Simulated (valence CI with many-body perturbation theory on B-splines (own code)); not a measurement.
Results of a calculation; reference values are marked as such.
Cn⁸⁺: magnetic and hyperfine properties of the levels

Method: configuration interaction combined with many-body perturbation theory (CI+MBPT): four valence electrons over a frozen Dirac-Fock core [Rn] 5f14, a basis of 9 s, 9 p, 10 d, 8 f, 5 g, 3 h, 1 i functions for each j, with the one-electron correlation potential Σ1 (screened to all orders), the two-electron term Σ2, the three-electron term Σ3, Breit, model QED; selected single and double excitations, second order for the rest, scaled by the run's own slope (own B-spline code, finite nucleus).

No measured levels were compared; by estimate terms of the open shell hold to 2 to 4 % of their energy, and close levels can change places; different configurations can be misplaced against each other by 1,000 to 8,000 cm⁻¹. Core correlation moves these levels by up to 15000 cm⁻¹, and in measured spectra 5 to 20 % of such shifts remained as error; rates that hang on mixing are uncertain with them. The start configuration was taken from a lighter ion of the sequence.

A/g_I is the dipole constant over the nuclear g factor μ/I (μ in nuclear magnetons, uniformly magnetised nucleus), B/Q the quadrupole constant per barn. Both hold the static response of the core; the bare values leave it out. Large factors of s and p1/2 electrons are usually good to 5 to 10 %; those of open d and f shells near neutrality can be off by tens of per cent, and small factors of p3/2, d and f electrons come from cancelling terms and can be off by a factor of two or in sign, in half-filled shells by more. B is blank for J = 1/2, where it vanishes, and for nearly pure S terms. Energies count from the lowest level. Levels with J = 0 are left out.

Levels are named by their leading jj configuration (3d3/2^4 stands for four electrons in 3d with j = 3/2), which in mixed levels can hold well under half, so a name can repeat and another be missing. Letters in brackets count levels of one name in rising energy.

```
                     Level  E (cm⁻¹)      g  A/g_I (MHz)  A/g_I bare  B/Q (MHz/b)  B/Q bare
       (6d3/2^3 6d5/2) J=1     28424  1.500        -3590        -733          911       695
       (6d3/2^3 6d5/2) J=2     40303  1.280        -1870        1370         2990      2370
       (6d3/2^3 6d5/2) J=4     41340  1.095          279        2790         -334     -1170
       (6d3/2^3 6d5/2) J=3     44505  1.186        -1050        2230         2340      1520
 (6d3/2^2 6d5/2^2) J=2 [a]     67798  1.170          189         610         1980      2000
 (6d3/2^2 6d5/2^2) J=4 [a]     69408  1.156         -241        2150        -1620     -1940
 (6d3/2^2 6d5/2^2) J=3 [a]     70691  1.132          188        1700          738       693
     (6d3/2^2 6d5/2^2) J=5     75683  1.085          735        2570         2560      1920
     (6d3/2^2 6d5/2^2) J=1     76453  1.166        -2800        1100          529       343
     (6d3/2^2 6d5/2^2) J=6     79325  1.085          524        2730         3230      2340
 (6d3/2^2 6d5/2^2) J=2 [b]     82171  1.133         1670        3920         1350      1020
 (6d3/2^2 6d5/2^2) J=3 [b]     82364  1.106          430        3230          791       586
 (6d3/2^2 6d5/2^2) J=4 [b]     83198  1.034         1000        2760         -784      -494
 (6d3/2^2 6d5/2^2) J=2 [c]     93851  0.991         2670        5010         -546      -632
 (6d3/2^2 6d5/2^2) J=4 [c]     97997  1.226        -1280        1670         4760      4150
 (6d3/2^2 6d5/2^2) J=2 [d]    107430  1.217          449        3690        -1620     -1300
   (6d3/2 6d5/2^3) J=3 [a]    108570  1.163          358        1520          581       971
   (6d3/2 6d5/2^3) J=4 [a]    109350  1.127          918        2190        -2500     -2530
   (6d3/2 6d5/2^3) J=1 [a]    112530  0.855        -1990       -2710          787       398
       (6d3/2 6d5/2^3) J=5    114390  1.148          527        2650        -1940     -1740
       (6d3/2 6d5/2^3) J=6    116310  1.080          850        2560         4740      4360
          (6d3/2^3 7s) J=1    119740  0.279       -66400      -62000        -1650     -1520
   (6d3/2 6d5/2^3) J=2 [a]    120330  1.021         2060        3670         2470      1690
   (6d3/2 6d5/2^3) J=3 [b]    122900  1.090         1080        2860         1680      2100
          (6d3/2^3 7s) J=2    125820  1.091        64000       60300        -3620     -3350
   (6d3/2 6d5/2^3) J=1 [b]    134250  1.439         69.1        3440        -1890     -1400
   (6d3/2 6d5/2^3) J=3 [c]    135320  1.070          986        2830         3740      3010
   (6d3/2 6d5/2^3) J=4 [b]    137040  1.049         2120        3710         4330      4100
   (6d3/2 6d5/2^3) J=2 [b]    139390  1.126        -77.7        2310        -4230     -3350
(6d3/2^2 6d5/2 7s) J=3 [a]    149550  1.233        38400       37100        -1490     -1700
(6d3/2^2 6d5/2 7s) J=2 [a]    152600  1.295        20900       21600          516       201
             (6d5/2^4) J=4    154270  1.162         1330        2940        -3450     -2680
(6d3/2^2 6d5/2 7s) J=1 [a]    157310  1.910        59300       57900          948       590
(6d3/2^2 6d5/2 7s) J=4 [a]    159260  1.193        23000       23400         1810       942
    (6d3/2^2 6d5/2 7s) J=5    162810  1.190        32100       31800         3420      2200
             (6d5/2^4) J=2    162880  1.085        12800       12700          139      -220
```

Timing: the run behind this needed 5.7 min on one thread of Intel Xeon at 2.3 GHz. The host was shared with other jobs.
